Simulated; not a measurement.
A set of 12 reactions (group exchange), with CCSD(T)/CBS values in kJ/mol:

| reaction | ΔE |
| --- | --- |
| `C[CH](C)[Zn][F]` + `BCCl` → `B[CH](Cl)[Zn][F]` + `CCC` | -56.5 |
| `CC[SiH2][SeH]` + `C=CF` → `C=C(F)[SeH]` + `CC[SiH3]` | 114.7 |
| `C#C[O][SbH2]` + `C[SiH](C)[AlH2]` → `C[SiH]([AlH2])[SbH2]` + `C#COC` | 30.6 |
| `Cl[CH]([GeH3])Br` + `BN/C=N/C=C` → `BN/C=[N]/[GeH3]` + `C=CC(Cl)Br` | -36.7 |
| `N=C(Br)C=O` + `CC(O)F` → `CC(O)(F)C=O` + `N=CBr` | 10.4 |
| `CN(C)B[SiH3]` + `[BH2][Zn][F]` → `[F][Zn][BH][SiH3]` + `BN(C)C` | -9.1 |
| `N#[C][Sn]([F])([F])[C]#N` + `C1=CCCC1` → `N#CC1=CCCC1` + `N#[C][SnH]([F])[F]` | -16.5 |
| `[SH][In]([SH])[Cl]` + `OC(=S)O[SiH3]` → `[SiH3][O][In]([SH])[Cl]` + `OC(=S)S` | 60.6 |
| `C=NBCCl` + `C=C=CO` → `OBCCl` + `C=C=CN=C` | -80.7 |
| `BOC#N` + `CO[SiH](O)F` → `B[Si](O)(F)OC` + `N#CO` | 156.1 |
| `C=[C]([GeH3])[SeH]` + `CNC` → `CNC[SeH]` + `C=[CH][GeH3]` | 11.5 |
| `F[SiH2]OC[SiH3]` + `CO[SiH2]Cl` → `CO[SiH]([SiH3])Cl` + `CO[SiH2]F` | -15.4 |

Program: an electronic-structure code. Geometries: PBE0-D4/def2-TZVP. ΔE: electronic, gas phase. CBS: MP2 limit from def2 TZ/QZ plus the TZ coupled-cluster correction, frozen cores. This one scheme is used for every species. Double bonds are as drawn, so ΔE can hold a change between cis and trans. Functionals use def2-TZVPP. def2 core potentials past Kr. For Br, Ge, In, Sb, Se, Sn outer-core shells are correlated without core-valence functions, which leaves a few kJ/mol of doubt a bond. Scalar relativity is left out up to krypton. One conformer a species, not always the lowest.

Q: Give the mean, mean absolute and largest difference (level minus CCSD(T)/CBS, kJ/mol) for: PBE-D4, r2SCAN-D4, PBE0-D4, ωB97X-V, B2PLYP, r2SCAN, PBE0, HF/def2-TZVPP, MP2/def2-TZVPP, SCS-MP2/def2-TZVPP, CCSD/def2-TZVPP, HF/def2-QZVPP, SCS-MP2/def2-QZVPP, HF/CBS(def2). (An estimate is asked.)

A: The calculation gave: 
```csv
level,mean,mean absolute,largest
PBE-D4,-2.7,9.3,-22.2
r2SCAN-D4,-1.3,5.8,-20.4
PBE0-D4,-1.8,7.6,-20.1
ωB97X-V,0.5,5.2,11.9
B2PLYP,0.9,4.2,10.1
r2SCAN,-1.3,5.7,-20.0
PBE0,-1.8,7.2,-19.7
HF/def2-TZVPP,3.8,9.8,26.1
MP2/def2-TZVPP,0.7,3.5,6.8
SCS-MP2/def2-TZVPP,1.4,4.4,9.8
CCSD/def2-TZVPP,0.7,2.6,8.1
HF/def2-QZVPP,4.0,9.9,29.3
SCS-MP2/def2-QZVPP,1.5,4.3,10.4
HF/CBS(def2),4.0,9.9,29.7
```

The largest T1 diagnostic in the set is 0.017, for `OC(=S)S` (customary mark 0.02).

CCSD(T)/CBS is a level of theory with its own doubt, and the functionals carry their triple-zeta basis error, so these figures describe this set and don't rank the functionals.

Wall times of runs on species here (4 to 15 atoms): PBE-D4/def2-TZVPP single point (48 runs), 1.1 to 11 s each on 2 to 8 threads, plus one NVIDIA H100 GPU for one of the runs; wB97X-V/def2-TZVPP single point (48 runs), 3.3 to 26 s each on 2 to 8 threads, plus one NVIDIA H100 GPU for one of the runs; MP2/def2-QZVPP single point (41 runs), 4.4 s to 1.8 min each on 2 to 4 threads, plus one NVIDIA H100 GPU for 2 of the runs; PBE0-D4/def2-TZVP vibrational analysis (35 runs), 22 s to 11 min each on 2 to 8 threads, plus one NVIDIA H100 GPU for one of the runs. They ran on various AMD EPYC, Arm Neoverse and Intel Xeon processors (where recorded). Some hosts and some GPUs were shared with other jobs. The program was a development build.
